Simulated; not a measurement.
Species: the einsteinium ion Es4+. Configuration: [Rn] 5f9 (the NIST ground configuration). All-electron calculation, scalar-relativistic Kohn-Sham, PBE, spin-polarised, spherical densities, finite nucleus; open shells are filled with parallel spins first (spin-orbit coupling, left out, can overturn this in heavy ions); Fermi nuclear charge, rms radius 5.85 fm (estimated from 0.836 A^(1/3) + 0.57 fm). Program: a radial shooting solver on a logarithmic mesh with Libxc functionals.

Local quantities along the radius. ELF = 1/(1 + alpha^2) is the electron localisation function; alpha = (tau - tau_W)/tau_unif compares the Pauli kinetic energy density with that of the uniform gas (summed over spins). tau is taken from the large components.

```
   r/bohr * ELF (the largest magnitude, 1, reaches the edge; | marks zero)
 0.001048 |                                                      *
 0.001398 |                                                      *
  0.00188 |                                                      *
 0.002507 |                                                      *
 0.003344 |                                                      *
 0.004496 |                                                      *
 0.005996 |                                                     *
 0.008062 |                                                 *
  0.01075 |                                     *
  0.01434 |                     *
  0.01928 |                   *
  0.02572 |                               *
  0.03457 |                                        *
  0.04611 |                                   *
  0.06151 |                    *
  0.08269 |                         *
   0.1103 |                                     *
   0.1471 |                           *
   0.1978 |                   *
   0.2638 |                                     *
   0.3546 |                              *
    0.473 |                *
   0.6309 |                                 *
   0.8482 |                            *
    1.131 |                        *
    1.509 |                              *
    2.029 |                       *
    2.706 |    *
    3.638 *
    4.852 *
```

On this mesh the ELF has minima near r = 0.017, 0.071, 0.17, 0.47, 0.98 bohr, which separate the shells, and maxima near 0.035 (0.74), 0.11 (0.70), 0.30 (0.70), 0.63 (0.62), 1.5 (0.57).

Self-consistent cycle (total energy in hartree, residual of the potential): 1: -33751.29225, 3e+01; 2: -33785.45142, 2e+01; 3: -33791.93172, 2e+00; 4: -33791.13175, 1e+00; 5: -33791.42094, 3e-01; 6: -33791.45168, 7e-02; 7: -33791.45368, 3e-03; 8: -33791.45370, 3e-03; 9: -33791.45372, 2e-04; 10: -33791.45372, 1e-04; 11: -33791.45372, 3e-05; 12: -33791.45372, 6e-06; 13: -33791.45372, 7e-08; 14: -33791.45372, 7e-09.

The calculation behind this took 0.33 s of wall time on one thread of AMD EPYC 7R43. The host was shared with other jobs.
